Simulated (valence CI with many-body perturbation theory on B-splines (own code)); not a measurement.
## Hs⁹⁴⁺: electric-dipole lines

Level of theory: relativistic CI+MBPT: four valence electrons over a frozen Dirac-Fock core [Ne], a basis of 11 s, 11 p, 10 d, 8 f, 5 g, 2 h functions for each j, with the one-electron correlation potential Σ1, the two-electron term Σ2, the three-electron term Σ3, Breit, model QED; selected CI, second order for the rest, scaled by the run's own slope (own B-spline code, finite nucleus).

No measured spectrum was set against this ion. As an estimate, large intervals hold to a few tenths of a per cent, small ones and those within an open d or f shell to about a per cent. Among the levels kept, up to 690 cm⁻¹ of a level comes from second order outside the variational space, and about a tenth of that is noise between levels of different J, which matters for small intervals.

Lines 1 to 50 of 522 in falling wavelength, among levels below 70394 × 10³ cm⁻¹, chosen from the strongest by gf and those to the six lowest levels. Wavelengths and rates use the calculated energies. Electric multipoles are in the length gauge, E1 and E2 with the static RPA response of the core. Weak lines are less certain than strong ones. Lines between different terms over intervals too small for the method are left out, as are lines whose strength nearly cancels. The highest levels of a list are the least certain.

Levels are named by their leading jj configuration (3d3/2^4 stands for four electrons in 3d with j = 3/2), which in mixed levels can hold well under half, so a name can repeat and another be missing. Letters in brackets count levels of one name in rising energy.

```tsv
λ vac (nm)	Upper	Lower	A (s⁻¹)	log gf	Branch %
9.067	(3s 3p1/2^2 4p1/2) J=1	(3s 3p1/2^2 4s) J=1	2.46e+10	-1.04	0.0
4.891	(3s 3p1/2 3d3/2 3d5/2) J=5	(3s^2 3d3/2 3d5/2) J=4	2.54e+10	-1.00	1.0
4.139	(3s 3p1/2 3p3/2 3d5/2) J=5	(3s^2 3p3/2 3d5/2) J=4	5.20e+10	-0.83	84.7
4.129	(3s 3p1/2 3d5/2^2) J=5	(3s^2 3d5/2^2) J=4	6.60e+10	-0.73	1.5
4.046	(3s 3p1/2 3d5/2^2) J=3 [a]	(3s^2 3d5/2^2) J=2	6.28e+10	-0.97	1.2
4.042	(3s 3p1/2^2 3p3/2) J=2	(3s^2 3p1/2 3p3/2) J=2	3.24e+10	-1.40	40.8
3.991	(3s 3p1/2 3p3/2 3d5/2) J=3 [b]	(3s^2 3p3/2 3d5/2) J=2	5.46e+10	-1.04	0.4
3.934	(3s 3p1/2 3p3/2 3d3/2) J=3 [c]	(3s^2 3p3/2 3d3/2) J=3	5.83e+10	-1.02	0.1
3.882	(3s 3p1/2^2 3p3/2) J=2	(3s^2 3p1/2 3p3/2) J=1	4.66e+10	-1.28	58.7
3.866	(3s 3p1/2^2 3d5/2) J=3	(3s^2 3p1/2 3d5/2) J=2	7.14e+10	-0.95	3.0
3.852	(3s 3p1/2 3d3/2 3d5/2) J=4 [b]	(3s 3p1/2 3p3/2 3d5/2) J=3 [c]	4.86e+10	-1.01	0.5
3.778	(3s 3p1/2^2 3d3/2) J=1	(3s^2 3p1/2 3d3/2) J=2	8.89e+10	-1.24	60.2
3.775	(3s 3p1/2 3d5/2^2) J=4 [b]	(3s^2 3d5/2^2) J=4	5.61e+10	-0.97	1.1
3.745	(3s 3p1/2 3d5/2^2) J=3 [b]	(3s^2 3d5/2^2) J=4	7.33e+10	-0.97	1.0
3.735	(3s 3p1/2^2 3d3/2) J=1	(3s 3p1/2^2 3p3/2) J=1	3.79e+10	-1.62	25.6
3.716	(3p1/2^2 3d5/2^2) J=4	(3s 3p1/2 3d5/2^2) J=3 [b]	9.98e+10	-0.73	2.1
3.687	(3p1/2^2 3d5/2^2) J=4	(3s 3p1/2 3d5/2^2) J=4 [b]	8.50e+10	-0.81	1.8
3.650	(3s 3p1/2^2 3p3/2) J=1	(3s^2 3p1/2 3p3/2) J=2	9.64e+10	-1.24	0.7
3.647	(3p1/2^2 3p3/2 3d3/2) J=3	(3s 3p1/2 3p3/2 3d3/2) J=3 [c]	7.43e+10	-0.98	0.1
3.635	(3s 3p1/2^2 3d5/2) J=2	(3s^2 3p1/2 3d5/2) J=3	1.05e+11	-0.98	4.2
3.632	(3s 3p1/2^2 3d3/2) J=2	(3s^2 3p1/2 3d3/2) J=2	8.14e+10	-1.09	48.7
3.620	(3p1/2^2 3d3/2 3d5/2) J=3	(3s 3p1/2 3d3/2 3d5/2) J=3 [b]	7.99e+10	-0.96	3.1
3.617	(3p1/2^2 3d5/2^2) J=2	(3s 3p1/2 3d5/2^2) J=2 [b]	1.15e+11	-0.95	2.2
3.610	(3s^2 3p1/2 3d3/2) J=2	(3s^2 3p1/2 3p3/2) J=2	3.23e+10	-1.50	99.8
3.592	(3s 3p1/2^2 3d3/2) J=2	(3s 3p1/2^2 3p3/2) J=1	2.94e+10	-1.55	17.6
3.543	(3p1/2^2 3p3/2 3d5/2) J=3	(3s 3p1/2 3p3/2 3d5/2) J=4 [c]	7.97e+10	-0.98	0.7
3.537	(3s 3p1/2 3p3/2 3d5/2) J=3 [c]	(3s^2 3p3/2 3d5/2) J=4	7.73e+10	-0.99	0.1
3.519	(3s 3p1/2^2 3p3/2) J=1	(3s^2 3p1/2 3p3/2) J=1	4.23e+10	-1.63	0.3
3.488	(3s 3p3/2 3d3/2^2) J=3 [a]	(3s 3p3/2^2 3d3/2) J=4	1.20e+11	-0.82	0.1
3.488	(3p1/2^2 3d3/2^2) J=2	(3p1/2^2 3p3/2 3d3/2) J=2	1.10e+11	-1.00	17.7
3.483	(3p1/2^2 3d3/2 3d5/2) J=2	(3p1/2^2 3p3/2 3d5/2) J=3	1.06e+11	-1.02	3.9
3.466	(3s 3p1/2 3d3/2^2) J=3	(3s 3p1/2 3p3/2 3d3/2) J=4	9.90e+10	-0.90	9.9
3.458	(3p1/2^2 3d3/2 3d5/2) J=4	(3s 3p1/2 3d3/2 3d5/2) J=4 [c]	8.28e+10	-0.87	3.0
3.457	(3p1/2^2 3d5/2^2) J=2	(3s 3p1/2 3d5/2^2) J=3 [a]	1.75e+11	-0.80	3.4
3.454	(3p1/2^2 3p3/2 3d5/2) J=2	(3s 3p1/2 3p3/2 3d5/2) J=3 [b]	1.44e+11	-0.89	0.6
3.451	(3p1/2^2 3d3/2^2) J=2	(3s 3p1/2 3d3/2^2) J=3	1.87e+11	-0.78	30.0
3.449	(3s 3p1/2 3p3/2 3d3/2) J=2 [b]	(3s 3p1/2 3p3/2^2) J=3	1.60e+11	-0.85	0.6
3.402	(3p1/2^2 3d5/2^2) J=4	(3s 3p1/2 3d5/2^2) J=5	1.64e+11	-0.59	3.5
3.398	(3s 3p1/2^2 3d3/2) J=1	(3s 3p1/2^2 3p3/2) J=2	2.02e+10	-1.98	13.7
3.394	(3p1/2 3p3/2 3d3/2^2) J=2 [b]	(3s 3p3/2 3d3/2^2) J=3 [a]	1.42e+11	-0.91	0.1
3.391	(3p1/2^2 3d3/2 3d5/2) J=4	(3s 3p1/2 3d3/2 3d5/2) J=5	1.66e+11	-0.59	6.0
3.362	(3p1/2^2 3d3/2 3d5/2) J=3	(3s 3p1/2 3d3/2 3d5/2) J=4 [b]	1.56e+11	-0.73	6.0
3.325	(3s 3p1/2 3d3/2 3d5/2) J=4 [b]	(3s 3p1/2 3p3/2 3d5/2) J=5	1.07e+11	-0.80	1.1
3.279	(3s 3p1/2^2 3d3/2) J=2	(3s 3p1/2^2 3p3/2) J=2	1.58e+10	-1.90	9.4
3.185	(3p1/2^2 3p3/2 3d3/2) J=3	(3s 3p1/2 3p3/2 3d3/2) J=4	8.85e+10	-1.03	0.1
2.857	(3s^2 3p1/2 3d3/2) J=1	(3s^2 3p1/2 3p3/2) J=2	3.06e+10	-1.95	0.0
2.777	(3s^2 3p1/2 3d3/2) J=1	(3s^2 3p1/2 3p3/2) J=1	2.21e+09	-3.12	0.0
1.646	(3s 3p1/2 3d5/2^2) J=3 [b]	(3s^2 3d3/2 3d5/2) J=2	3.38e+11	-1.02	4.5
1.636	(3p1/2^2 3d5/2^2) J=4	(3s 3p1/2 3d3/2 3d5/2) J=3 [d]	3.69e+11	-0.88	7.9
1.623	(3s 3p1/2 3d5/2^2) J=4 [b]	(3s^2 3d3/2 3d5/2) J=3	7.16e+11	-0.59	13.7
```

How does gf follow from A for the line at 3.647 nm?

gf = 1.4992 × (2J+1)_upper × A / σ², with σ = 2742286 cm⁻¹ and 2J+1 = 7: gf = 0.104.

Time and hardware: the run behind this took 2.4 min of wall time on one thread of Arm Neoverse V1. The host was shared, so the time is rough.
